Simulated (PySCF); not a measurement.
This PySCF input asks for the NMR shieldings of SMILES CC[O+](C)[AlH2-][O]C(C)C, C$_{6}$H$_{17}$AlO$_{2}$; the geometry comes from GFN2-xTB.

```python
import basis_set_exchange as bse
import numpy as np
from pyscf import gto, dft
from pyscf.prop import nmr

atoms = """
C    -1.999019   -1.681759   -1.171632
C    -2.584772   -0.598538   -0.275229
O    -1.735591    0.523200   -0.136414
C    -1.626366    1.351330   -1.269084
Al   -0.626724    0.975082    1.370618
O     0.924127    0.772888    0.818860
C     2.242773    0.509329    0.470286
C     2.294143   -0.297425   -0.829925
C     2.947667   -0.243125    1.598406
H    -1.954997   -1.364426   -2.211036
H    -2.615681   -2.574075   -1.113109
H    -0.995366   -1.925065   -0.831022
H    -3.564801   -0.269716   -0.646123
H    -2.694563   -0.982335    0.741763
H    -0.979252    2.175810   -0.967707
H    -1.173437    0.824077   -2.112231
H    -2.607399    1.740284   -1.559412
H    -1.204350   -0.089688    2.346163
H    -1.064365    2.464949    1.488304
H     2.757840    1.470107    0.310275
H     3.325099   -0.470687   -1.127499
H     1.782431    0.243326   -1.623740
H     1.799518   -1.255468   -0.682534
H     2.436297   -1.185543    1.779891
H     3.985284   -0.438110    1.338796
H     2.910458    0.348189    2.509950
"""
names = dict.fromkeys(["C", "O", "Al", "H"], "pcSseg-1")
basis = {el: gto.basis.parse(bse.get_basis(n, elements=[el], fmt="nwchem")) for el, n in names.items()}
mol = gto.M(atom=atoms, basis=basis, charge=0, verbose=0)
mf = dft.RKS(mol, xc="PBE0")
mf.grids.level = 2
mf.grids.alignment = dft.numint.BLKSIZE   # the property module wants whole blocks of grid points
mf.conv_tol = 1e-9
mf.kernel()

calc = nmr.RKS(mf)   # GIAO
C = mf.mo_coeff
Co = C[:, mf.mo_occ > 0]
resp = mf.gen_response(singlet=True, hermi=2)
def vind(x):   # induced exchange potential for any number of trial vectors
    d = np.einsum("pi,xij,qj->xpq", C, 2 * x.reshape(-1, C.shape[1], Co.shape[1]), Co, optimize=True)
    return np.einsum("xpq,pi,qj->xij", resp(d - d.transpose(0, 2, 1)), C, Co, optimize=True).ravel()
mo1, _ = nmr.rhf.solve_mo1(calc, with_cphf=vind)
sigma = calc.kernel(mo1)
for i, s in enumerate(sigma):   # ppm
    print("%2d %-2s %9.2f" % (i, mol.atom_pure_symbol(i), np.trace(s) / 3))
```

**Question.** What are the results?

**Answer.** 
```
 0 C     172.37
 1 C     116.70
 2 O     304.90
 3 C     130.01
 4 Al    452.97
 5 O     254.41
 6 C     117.95
 7 C     155.99
 8 C     156.67
 9 H      30.01
10 H      30.69
11 H      30.25
12 H      28.11
13 H      26.74
14 H      27.03
15 H      27.92
16 H      28.55
17 H      27.95
18 H      27.87
19 H      27.15
20 H      30.63
21 H      30.31
22 H      30.68
23 H      30.56
24 H      30.71
25 H      30.15
```

These numbers come from an equivalent density-fitted implementation of the same equations, which agrees with the script to about 0.01 ppm for H and up to a few tenths of a ppm for heavy atoms, so last digits may differ.

Size and cost of the density-fitted run: 245 basis functions, 81 s wall time on 1 thread of an Arm Neoverse V1, shared host.
